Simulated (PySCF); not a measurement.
# Mt⁷²⁺: ionisation energy

Mt⁷²⁺ [Kr] 4d1 (2D) → Mt⁷³⁺ [Kr] (1S), as a difference of total energies. Calculation: PySCF 2.14, in an even-tempered Gaussian basis (17 s from 13 bohr⁻², ratio 2.5; 14 p from 17 bohr⁻², ratio 2.5; 8 d from 17 bohr⁻², ratio 2.5; 4 f from 69 bohr⁻², ratio 2.7; 3 g from 100 bohr⁻², ratio 2.7); the spin-free X2C one-electron Hamiltonian (Gaussian nucleus). Correlated levels: outer shells: [Ar] 3d10 frozen; virtual orbitals above 40 to 60 times the deepest correlated orbital energy dropped. The calculations carry no spin-orbit coupling.

| method | ionisation energy (eV) |
| --- | --- |
| UHF | 5370.6 |
| MP2 (outer shells) | 5370.3 |
| SCS-MP2 (outer shells) | 5370.4 |
| CCSD (outer shells) | 5370.3 |
| CCSD(T) (outer shells) | 5370.3 |

Breit and QED terms and the two-electron picture change are absent.

The reference lies between the lowest fine-structure levels, while these numbers refer to the centres of the terms.

For comparison: 5450 ± 70 eV (theoretical estimate listed by NIST; NIST Atomic Spectra Database, ionization energies).
